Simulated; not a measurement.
Calculated with an electronic-structure code (gas phase, PBE0-D4/def2-TZVP geometries, no zero-point term in ΔE). CBS: MP2 limit from def2 TZ/QZ plus the TZ coupled-cluster correction, frozen cores. This one scheme is used for every species. DFT in def2-TZVPP. HSE06 is defined as in plane-wave codes. One conformer a species, not always the lowest.

Consider the formal hydrolysis of the Si–Al bond: `C#C[SiH2][AlH][Cl]` + H₂O → `C#C[SiH2]O` + `[AlH2][Cl]`.

| level | ΔE (kcal/mol) | difference from CCSD(T)/CBS |
| --- | --- | --- |
| PBE-D4 | -14.9 | 5.0 |
| PBE0-D4 | -16.4 | 3.5 |
| HSE06-D4 | -16.3 | 3.6 |
| BHLYP-D4 | -22.3 | -2.4 |
| CAM-B3LYP-D4 | -22.5 | -2.6 |
| ωB97X-V | -20.8 | -0.9 |
| ωB97M-V | -22.1 | -2.2 |
| B2PLYP | -22.1 | -2.2 |
| BLYP | -20.6 | -0.7 |
| BHLYP | -23.8 | -3.9 |
| LC-ωPBE | -19.6 | 0.3 |
| CCSD/def2-SVP | -19.9 | 0.0 |
| CCSD(T)/def2-SVP | -19.4 | 0.5 |
| HF/def2-TZVPP | -26.6 | -6.7 |
| HF/def2-QZVPP | -26.9 | -7.0 |
| MP2/CBS(def2) | -21.6 | -1.7 |
| CCSD(T)/CBS | -19.9 | 0 |

**Question.** What do rigid-rotor, harmonic-oscillator terms from PBE0-D4/def2-TZVP frequencies (298.15 K, 1 bar) make of the CCSD(T)/CBS value? (Estimate.)

**Answer.** Computed: ΔZPE = -0.8 kcal/mol, ΔH = -21.8 kcal/mol, ΔS = -12 J/(mol·K), ΔG = -20.9 kcal/mol. Modes under 50 cm⁻¹ make the entropy rough.

Largest T1 diagnostic among the species: 0.012.

In def2-TZVPP, CCSD(T) changes the Hartree–Fock value by +6.2 kcal/mol (the triples alone add +0.8 kcal/mol) and MP2 changes it by +4.5 kcal/mol. From PBE to PBE0 (25 % exact exchange), in def2-TZVPP and without D4, ΔE moves by −1.5 kcal/mol. The D4 term adds +1.1 kcal/mol with B3LYP and +0.7 kcal/mol with PBE0; it sums over pairs of atoms, weighted by their polarisabilities, and B3LYP, whose exchange is more repulsive, gets the larger term.

B3LYP here is the variant with VWN-RPA as its local correlation; programs differ in this.

CCSD(T)/CBS has its own doubt, a few kJ/mol and more with outer-core shells, so smaller differences from it don't rank the levels.

Wall times of runs on species here (3 to 9 atoms): CCSD(T)/def2-SVP single point (4 runs), 0.15 to 2.2 s each; BHLYP-D4/def2-TZVPP single point (4 runs), 0.25 to 2.9 s each; B3LYP-D4/def2-TZVPP single point (4 runs), 0.25 to 3.6 s each; CCSD(T)/def2-QZVPP single point (2 runs), 1.4 to 4.3 s each; PBE0-D4/def2-TZVP relaxation (4 runs), 0.8 s to 2.3 min each; PBE0-D4/def2-TZVP vibrational analysis (4 runs), 0.8 s to 1.7 min each. They ran on 2 to 4 threads of Arm Neoverse V1 (where recorded). Some hosts were shared, so the times are rough. The program was a development build.
